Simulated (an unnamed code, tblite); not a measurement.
Cost and result up the ladder for HfCp(SMe)3 (C8H14HfS3) (26 atoms). The state is a singlet with charge 0. Geometry: r2SCAN-D4/def2-SVP.

```xyz
26

Hf    0.435   -0.374   -0.333
C    -1.629    0.159    1.038
C    -1.639    1.033   -0.081
C    -0.534    1.922    0.046
C     0.161    1.592    1.239
C    -0.512    0.498    1.849
H    -2.344   -0.643    1.230
H    -2.371    1.034   -0.889
H    -0.269    2.711   -0.660
H     1.054    2.085    1.623
H    -0.219    0.008    2.779
S     0.103   -0.512   -2.751
C    -1.686   -0.742   -3.081
H    -1.779   -1.318   -4.013
H    -2.179    0.231   -3.220
H    -2.184   -1.302   -2.276
S     0.181   -2.721    0.299
C    -0.062   -2.913    2.104
H     0.776   -2.477    2.665
H    -0.106   -3.990    2.319
H    -1.007   -2.452    2.428
S     2.850   -0.012   -0.221
C     3.174    1.774   -0.480
H     4.109    1.862   -1.052
H     3.305    2.280    0.488
H     2.373    2.267   -1.051
```

The unnamed code on 2 threads of AMD EPYC 7R13 on a shared host and a share (18 GiB) of an NVIDIA H100 80GB HBM3; xTB runs through tblite. Times are rough, summed over both states, and most runs start from the orbitals of an earlier one. PBE0-D4/def2-TZVP serves as the yardstick here, not as an exact answer. The other state is a triplet.

In the def2 sets Hf takes a core potential; there is no spin–orbit coupling. The xTB rows come from tblite. Single mean-field runs in def2-TZVP are fitted with def2-universal-jkfit. HOMO above LUMO, or a gap near zero within one spin, warns that the state may not be the lowest or that an electron is smeared out.

xTB has no spin-polarisation term.

| level | functions | wall time |
| --- | --- | --- |
| GFN2-xTB | 82 | – |
| GFN1-xTB | 96 | – |
| PBE-D4/def2-TZVP | 483 | 15 s |
| r2SCAN-D4/def2-TZVP (with forces) | 483 | 18 s |
| PBE0-D4/def2-TZVP (with forces) | 483 | 18 s |

**Question.** Estimate what each level gives for the vertical triplet (eV).

**Answer.** 
| level | vertical triplet (eV) | difference from PBE0-D4/def2-TZVP (eV) | remarks |
| --- | --- | --- | --- |
| GFN2-xTB | 1.81 | -1.78 | – |
| GFN1-xTB | 2.66 | -0.94 | – |
| PBE-D4/def2-TZVP | 3.26 | -0.34 | gap within one spin near zero (triplet) |
| r2SCAN-D4/def2-TZVP (with forces) | 3.42 | -0.17 | gap within one spin near zero (triplet) |
| PBE0-D4/def2-TZVP (with forces) | 3.60 | 0.00 | – |
